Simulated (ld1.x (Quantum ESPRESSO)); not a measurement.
# LDA (PZ) PAW dataset for hydrogen (H), scalar-relativistic all-electron reference.

* Element: hydrogen
* Generator: ld1.x (Quantum ESPRESSO) 7.5
* Type: PAW
* Functional: LDA (PZ)
* Relativity: scalar-relativistic
* Frozen core: none
* Valence charge: 1
* Reference configuration: 1s1
* Partial waves: 1s (bound): rcut 1.30, rcutus 1.45 bohr; 1s channel at 1.2 Ry: rcut 1.30, rcutus 1.45 bohr
* Local potential: all-electron potential smoothed inside 1.15 bohr (lloc = -1)
* Core correction: none
* Augmentation charge: PSQ, inside the norm-conserving radii

All-electron outer shells of the reference configuration (LDA (PZ), scalar-relativistic, ld1.x):

```json
{"shell": "1s", "level (eV)": "-6.36", "outermost node (bohr)": "–", "outermost maximum (bohr)": "1.05"}
```

Results:

```json
{
 "Cutoffs needed": "12 Ry and 18 Ry (the cutoffs (Ry, on a coarse ladder) from which the occupation-weighted sum of valence levels, in a spherical-Bessel basis at the reference potential, stays within 10 and 1 mRy of its value at 400 Ry)",
 "Ghost test": "no extra level below or beside the all-electron valence levels (s, p, d, f tested) (spherical-Bessel basis up to 400 Ry, 20 bohr box)",
 "Lowest eigenvalue of the overlap operator": "0.97 (s channel)",
 "Density cutoff estimated by the generator": "113 Ry"
}
```

Generation and tests took about 0.4 s on one core of a shared server CPU.
